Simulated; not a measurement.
Cost and result for the atomization energy of `[CH3][Zn][CH2]F` (9 atoms, 8 bonds).

```xyz
9

C     0.499    1.815   -0.578
Zn    0.037    0.008   -0.051
C    -0.451   -1.818    0.511
F    -1.261   -1.750    1.657
H     0.037    2.546    0.091
H     0.158    2.027   -1.595
H     1.581    1.968   -0.547
H     0.419   -2.433    0.766
H    -1.016   -2.363   -0.253
```

Total charge 0; spin multiplicity 1. For Zn the d shell is correlated and the shells below it are frozen. Scalar relativity is left out up to krypton. The structure was optimised at the PBE0-D4/def2-TZVP level. It is one conformer, not always the lowest. Program: an electronic-structure code. All runs use 4 threads of an Intel Xeon 6975P-C on a shared host. Times are those of one run each, without the atoms' runs, and a repeat can differ threefold. Electronic energies, without spin–orbit coupling; frozen cores. CCSD(T)/CBS adds CCSD(T) − MP2 in def2-TZVPP to the MP2 limit, and its time is that of the two runs behind it. T1 = 0.013. With those shells the extrapolation isn't a true limit. B3LYP takes the VWN-RPA correlation (the form of Gaussian; ORCA's B3LYP/G).

CCSD(T)/CBS is a level of theory with its own doubt, some kJ/mol a heavy atom from the limit and from the frozen cores, so smaller differences don't rank the functionals.

| level | functions | wall time | atomization (kJ/mol) | difference from CCSD(T)/CBS | per bond |
| --- | --- | --- | --- | --- | --- |
| PBE-D4/def2-TZVPP (with forces) | 227 | 1.6 s | 3021.9 | 63.6 | 8.0 |
| PBE0-D4/def2-TZVPP | 227 | 1.7 s | 2969.4 | 11.1 | 1.4 |
| B3LYP-D4/def2-TZVPP (with forces) | 227 | 2.6 s | 2946.1 | -12.2 | -1.5 |
| r2SCAN-D4/def2-TZVPP (with forces) | 227 | 2.8 s | 2982.1 | 23.8 | 3.0 |
| B2PLYP/def2-TZVPP | 227 | 3.3 s | 2927.5 | -30.8 | -3.9 |
| ωB97X-V/def2-TZVPP | 227 | 4.3 s | 2974.2 | 15.9 | 2.0 |
| ωB97M-V/def2-TZVPP (with forces) | 227 | 6.5 s | 2968.4 | 10.1 | 1.3 |
| MP2/def2-QZVPP | 421 | 13 s | 2986.0 | 27.7 | 3.5 |
| CCSD(T)/def2-TZVPP | 227 | 39 s | 2889.4 | -68.9 | -8.6 |
| CCSD(T)/CBS(def2) | – | 51 s | 2958.3 | 0.0 | 0.0 |

In def2-TZVPP, CCSD(T) changes the Hartree–Fock value by +737.9 kJ/mol (the triples alone add +41.5 kJ/mol) and MP2 changes it by +792.9 kJ/mol; breaking electron pairs costs correlation energy, which Hartree–Fock lacks. The D4 term adds +18.5 kJ/mol with B3LYP and +9.6 kJ/mol with PBE0; it sums over pairs of atoms, weighted by their polarisabilities, and B3LYP, whose exchange is more repulsive, gets the larger term. From PBE to PBE0 (25 % exact exchange), in def2-TZVPP and without D4, the atomization energy moves by −50.7 kJ/mol: exact exchange takes away binding that semilocal exchange gives to molecules.
